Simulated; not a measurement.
**SiH4O ··· CF4**

The pair of SiH4O (SMILES [SiH3]O, atoms 1–6) and CF4 (SMILES FC(F)(F)F, atoms 7–11), both closed shells, in one local arrangement (a lower one may exist), relaxed at PBE0-D4/def2-TZVP:

```xyz
11
angstrom
Si -0.2558 0.6542 -1.9188
O 0.0039 -0.9711 -1.8652
H 0.6862 1.3874 -1.0274
H -0.0329 1.0576 -3.3259
H -1.6418 1.0087 -1.5071
H -0.0340 -1.4010 -1.0102
F -0.0198 -0.8272 3.3264
C 0.2553 -0.3426 2.1356
F 1.2929 0.4600 2.2089
F 0.5329 -1.3432 1.3108
F -0.7870 0.3173 1.6731
```

Program: an electronic-structure code. Basis: def2-TZVPPD, with def2-QZVPPD for the basis limit. Cores are frozen in the correlated methods. B3LYP uses VWN-RPA correlation. Extrapolation: Hartree–Fock as exp(−7.88 √X), correlation as X^−2.97. Interaction energies count from these two fragments, frozen as in the pair, with the counterpoise correction; negative means bound.

Q: What is the interaction energy by CCSD(T) at an estimated basis limit (MP2 extrapolated from triple and quadruple zeta, plus CCSD(T) − MP2 in triple zeta)? (An estimate is asked for; the value comes from the calculation.)

A: By the calculation: -1.20 kcal/mol. Hartree–Fock alone gives 0.47 kcal/mol at the basis limit, so without correlation the pair would not bind at this distance. It counts from the two fragments frozen as in the pair.

The same quantity by other methods in triple zeta, and each one's difference from that estimate:
```
   method  E_int (kcal/mol)  difference
   PBE-D4             -1.41       -0.22
revPBE-D4             -0.96        0.24
  BLYP-D4             -1.01        0.18
r2SCAN-D4             -1.40       -0.20
   B97M-V             -1.28       -0.08
  PBE0-D4             -1.27       -0.07
 B3LYP-D4             -1.19        0.01
 HSE06-D4             -1.27       -0.07
  wB97X-V             -1.38       -0.18
  wB97M-V             -1.29       -0.09
   B2PLYP             -0.30        0.90
       HF              0.47        1.67
      MP2             -0.90        0.30
     CCSD             -0.80        0.40
  CCSD(T)             -1.05        0.15
```
Differences are method less estimate.

Q: Which atoms make the shortest contact between the fragments?

A: H6 and F10, 2.39 Å apart.

Basis-set superposition shift (counterpoise-corrected less uncorrected): CCSD(T) 0.56; MP2 0.53; HF 0.08; PBE0-D4 0.09; wB97M-V 0.08 kcal/mol.

The T1 diagnostic stays at or below 0.012.

For scale, one of the runs: CCSD(T)/def2-TZVPPD, 353 basis functions, launched by `dft run in.yaml --threads 2 --pin off --events-out ev --progress --plain --max-ram 22528MiB --backend cuda --devices 0, --max-vram 18GiB`. Time: 31 s of wall clock on 2 CPU threads of an AMD EPYC 7R13 and a share of one NVIDIA H100; the host was shared. Peak host memory: 1.6 GiB.
